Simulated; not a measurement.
Reactions of BF2H3OSi, SMILES `FB(F)O[SiH3]`.

Computed with an electronic-structure code on PBE0-D4/def2-TZVP structures; ΔE is electronic, products minus reactants. CCSD(T)/CBS adds triple-zeta CCSD(T) − MP2 to the extrapolated MP2 energy (def2 sets, frozen cores). This one scheme is used for every species. Functionals use def2-TZVPP. def2 core potentials past Kr. For Br, Ga, Se, Sn outer-core shells are correlated without core-valence functions, which leaves a few kJ/mol of doubt a bond. Scalar relativity is left out up to krypton. One conformer a species, not always the lowest.

```json
{"reaction": "`FB(F)O[SiH3]` + `O[SiH2][SiH2]F` → `OB(F)O[SiH3]` + `F[SiH2][SiH2]F`", "r2SCAN-D4 (eV)": "-0.29"}
{"reaction": "`FB(F)O[SiH3]` + `NC(N)=O` → `NC(=O)N[SiH3]` + `OB(F)F`", "r2SCAN-D4 (eV)": "0.35"}
{"reaction": "`FB(F)O[SiH3]` + `C[SeH]` → `C[Se]B(F)F` + `O[SiH3]`", "r2SCAN-D4 (eV)": "0.74"}
{"reaction": "`FB(F)O[SiH3]` + `OC(O)(O)Cl` → `FB(F)Cl` + `OC(O)(O)O[SiH3]`", "r2SCAN-D4 (eV)": "0.38"}
{"reaction": "`FB(F)O[SiH3]` + `[NH2][SnH3]` → `[SiH3][NH][SnH3]` + `OB(F)F`", "r2SCAN-D4 (eV)": "0.31"}
{"reaction": "`FB(F)O[SiH3]` + `C=CCO` → `C=CB(F)F` + `OCO[SiH3]`", "r2SCAN-D4 (eV)": "1.42"}
{"reaction": "`FB(F)O[SiH3]` + `C#[C][Ga]([Cl])[Cl]` → `C#CB(F)F` + `[SiH3][O][Ga]([Cl])[Cl]`", "r2SCAN-D4 (eV)": "0.57"}
{"reaction": "`FB(F)O[SiH3]` + H₂O → `OB(F)F` + `O[SiH3]`", "r2SCAN-D4 (eV)": "0.00"}
{"reaction": "`FB(F)O[SiH3]` + `[SiH3]C[SiH2]Br` → `FB(F)C[SiH3]` + `[SiH3]O[SiH2]Br`", "r2SCAN-D4 (eV)": "0.04"}
{"reaction": "`FB(F)O[SiH3]` + `COC[SiH2]F` → `COB(F)O[SiH3]` + `FC[SiH2]F`", "r2SCAN-D4 (eV)": "0.23"}
```

**Question.** Give the CCSD(T)/CBS values in the same order. (Best estimate.)

**Answer.** The program gave: -0.29, 0.34, 0.75, 0.32, 0.28, 1.46, 0.62, 0.05, 0.03, 0.24 eV.

Largest T1 diagnostic: 0.014, for `C#CB(F)F`.

Wall-clock times of runs on species here (3 to 12 atoms): PBE0-D4/def2-TZVPP single point (28 runs), 0.2 to 6 s each on 2 to 4 threads; CCSD(T)/def2-TZVPP single point (28 runs), 0.3 s to 5.5 min each on 2 to 4 threads, plus one NVIDIA H100 GPU for 3 of the runs. They ran on various AMD EPYC, Arm Neoverse and Intel Xeon processors (where recorded). Some hosts and some GPUs were shared, and the program was a development build.
